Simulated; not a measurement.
The astatine ion At3+, 82 electrons, occupied as [Hg] 6p2 (the NIST ground configuration). All-electron calculation, Dirac Kohn-Sham, PBE, spin-unpolarised, spherical densities, point nucleus; open shells fill j = l - 1/2 first. Program: a radial shooting solver on a logarithmic mesh with Libxc functionals.

Normalised radial functions P(r) = r R(r) (large component), r in bohr:

r           5d5/2    6p1/2    6p3/2
0.002271   0.0001   0.0132   0.0034
0.002644   0.0001   0.0156   0.0045
0.003078   0.0002   0.0184   0.0059
0.003583   0.0003   0.0218   0.0077
0.004138   0.0005   0.0256   0.0099
0.004817   0.0008   0.0304   0.0129
0.005608   0.0012   0.0362   0.0166
0.006477   0.0017   0.0425   0.0210
0.00754    0.0026   0.0503   0.0267
0.008778   0.0040   0.0594   0.0337
0.01022    0.0060   0.0696   0.0422
0.0118     0.0088   0.0804   0.0516
0.01374    0.0130   0.0926   0.0631
0.01599    0.0190   0.1050   0.0758
0.01847    0.0272   0.1164   0.0887
0.0215     0.0390   0.1266   0.1023
0.02503    0.0554   0.1335   0.1146
0.02914    0.0773   0.1347   0.1237
0.03366    0.1043   0.1284   0.1273
0.03918    0.1402   0.1116   0.1229
0.04562    0.1836   0.0824   0.1075
0.05268    0.2307   0.0426   0.0808
0.06133    0.2836  -0.0107   0.0390
0.0714     0.3338  -0.0707  -0.0146
0.08312    0.3722  -0.1287  -0.0742
0.09599    0.3867  -0.1709  -0.1272
0.1117     0.3661  -0.1885  -0.1668
0.1301     0.2969  -0.1669  -0.1755
0.1502     0.1810  -0.1054  -0.1455
0.1749     0.0107  -0.0035  -0.0716
0.2036    -0.1886   0.1155   0.0345
0.237     -0.3810   0.2184   0.1470
0.2738    -0.5152   0.2672   0.2275
0.3187    -0.5625   0.2405   0.2520
0.371     -0.4836   0.1278   0.1948
0.4285    -0.2896  -0.0371   0.0698
0.4988     0.0136  -0.2255  -0.1057
0.5807     0.3640  -0.3686  -0.2741
0.676      0.6940  -0.4132  -0.3789
0.7807     0.9307  -0.3399  -0.3812
0.9089     1.0608  -0.1488  -0.2684
1.058      1.0586   0.1175  -0.0575
1.222      0.9544   0.3837   0.1906
1.423      0.7764   0.6210   0.4482
1.656      0.5736   0.7697   0.6495
1.928      0.3839   0.8092   0.7584
2.227      0.2377   0.7511   0.7640
2.592      0.1274   0.6160   0.6787
3.018      0.0597   0.4473   0.5332
3.485      0.0253   0.2937   0.3780
4.057      0.0086   0.1639   0.2297
4.723      0.0024   0.0776   0.1192
5.499      0.0005   0.0304   0.0516
6.35       0.0001   0.0103   0.0194
7.393      0.0000   0.0026   0.0055

5d5/2: eigenvalue -66.786 eV, 2 radial nodes at r = 0.176, 0.496 bohr, <r> = 1.13 bohr, 90 % of the charge inside 1.68 bohr. 6p1/2: eigenvalue -34.738 eV, 4 radial nodes at r = 0.0596, 0.176, 0.416, 0.993 bohr, <r> = 2.12 bohr, 90 % of the charge inside 3.04 bohr. 6p3/2 (empty): eigenvalue -30.592 eV, 4 radial nodes at r = 0.0687, 0.194, 0.456, 1.10 bohr, <r> = 2.33 bohr, 90 % of the charge inside 3.35 bohr.

Run time: the calculation behind this took 0.24 s on one thread (processor not recorded).
